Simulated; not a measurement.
Es V, 95 electrons, occupied as [Rn] 5f9. Calculated with a radial shooting solver on a logarithmic mesh with Libxc functionals: Dirac Kohn-Sham, LDA (Slater exchange, Perdew-Wang correlation), spin-unpolarised, spherical densities, point nucleus; open shells fill j = l - 1/2 first.

Normalised radial functions P(r) = r R(r) (large component), r in bohr:

r           5d3/2    6s1/2
0.002684   0.0010   0.1400
0.003125   0.0014   0.1456
0.003638   0.0020   0.1495
0.004201   0.0027   0.1509
0.004891   0.0039   0.1493
0.005694   0.0055   0.1437
0.006629   0.0078   0.1332
0.007717   0.0111   0.1169
0.008984   0.0158   0.0939
0.01046    0.0224   0.0637
0.01218    0.0316   0.0263
0.01417    0.0443  -0.0176
0.01637    0.0607  -0.0636
0.01906    0.0840  -0.1138
0.02219    0.1147  -0.1610
0.02583    0.1546  -0.1990
0.03007    0.2046  -0.2201
0.035      0.2650  -0.2165
0.04075    0.3345  -0.1814
0.04744    0.4087  -0.1120
0.05523    0.4797  -0.0121
0.06378    0.5329   0.0991
0.07425    0.5582   0.2125
0.08644    0.5329   0.2922
0.1006     0.4394   0.3068
0.1171     0.2678   0.2352
0.1364     0.0242   0.0788
0.1588    -0.2623  -0.1286
0.1848    -0.5382  -0.3226
0.2152    -0.7328  -0.4251
0.2485    -0.7786  -0.3821
0.2893    -0.6375  -0.1777
0.3368    -0.3031   0.1344
0.3921     0.1678   0.4399
0.4564     0.6718   0.6067
0.5314     1.0899   0.5429
0.6186     1.3279   0.2438
0.7201     1.3503  -0.2016
0.8383     1.1885  -0.6507
0.9682     0.9346  -0.9588
1.127      0.6426  -1.0909
1.312      0.3898  -1.0278
1.528      0.2074  -0.8308
1.778      0.0957  -0.5828
2.07       0.0377  -0.3544
2.41       0.0124  -0.1850
2.806      0.0033  -0.0816
3.266      0.0007  -0.0297
3.772      0.0001  -0.0093
4.392      0.0000  -0.0022
5.112      0.0000  -0.0004
5.952      0.0000  0.0000
6.929      0.0000  0.0000

5d3/2: eigenvalue -186.37 eV, 2 radial nodes at r = 0.138, 0.373 bohr, <r> = 0.740 bohr, 90 % of the charge inside 1.07 bohr. 6s1/2: eigenvalue -102.44 eV, 5 radial nodes at r = 0.0134, 0.0561, 0.145, 0.316, 0.674 bohr, <r> = 1.25 bohr, 90 % of the charge inside 1.77 bohr.

Run time: the run behind this took 0.29 s (wall time) on one thread (processor not recorded).
